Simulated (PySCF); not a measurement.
## Computed properties of ethylene glycol (C₂H₆O₂), SMILES C(CO)O

C₂H₆O₂, SMILES OCCO. Geometry: PBE0-D3(BJ)/def2-SVP. One conformer was computed; it need not be the lowest. All values are computed for the isolated molecule unless a solvent is named; none is compared with measurement here.

**Structure.** All 24 harmonic modes at PBE0-D3(BJ)/def2-SVP (PySCF) are real, so it is a minimum. With heavy atoms numbered as in [OH:1][CH2:2][CH2:3][OH:4], the shortest bond between them is C3–O4 at 1.396 Å and the longest C2–C3 at 1.512 Å.

**Vibrations.** The strongest infrared lines (harmonic, unscaled, degenerate partners summed) lie at 495 cm⁻¹ (133 km/mol, H 87 %, O 11 %), 282 cm⁻¹ (112 km/mol, H 88 %, O 11 %), 1165 cm⁻¹ (74 km/mol, H 43 %, C 30 %, O 27 %). The softest mode is at 182 cm⁻¹ and the zero-point energy is 54.3 kcal/mol.

**Electronic structure.** r2SCAN/def2-TZVP (PySCF) places the frontier levels at -6.38 and 0.70 eV, a gap of 7.08 eV, and gives a dipole moment of 2.53 D and a mean polarisability of 35.1 bohr³. PBE/def2-TZVP (PySCF) at the same geometry gives -6.03 and -0.10 eV, so its gap is 1.15 eV narrower. An orbital gap is neither the optical nor the fundamental gap.

**Excitations.** TDA-B3LYP/def2-SVPD (PySCF) has S1 at 6.69 eV (185 nm, f = 0.013, weak); the most intense of the 10 singlets computed lies at 8.29 eV (f = 0.09). T1 (TDA) is at 6.53 eV, 0.16 eV under S1. TDA-PBE/def2-SVPD (PySCF) puts S1 at 5.76 eV. No vertical singlet excitation falls in the visible range (under 3.1 eV).

**NMR.** GIAO shifts at PBE0/pcSseg-1 (PySCF) (non-relativistic, atoms alike by connectivity averaged): ¹³C at 66.8 ppm against TMS; ¹H from 1.3 to 3.9 ppm against TMS.

**Solvation.** SMD-ωB97X/6-31G* (PySCF) gives -8.4 kcal/mol in water, -5.4 kcal/mol in chloroform, -6.1 kcal/mol in acetonitrile (1 M in both phases, gas-phase geometry); of these solvents water holds the molecule best.
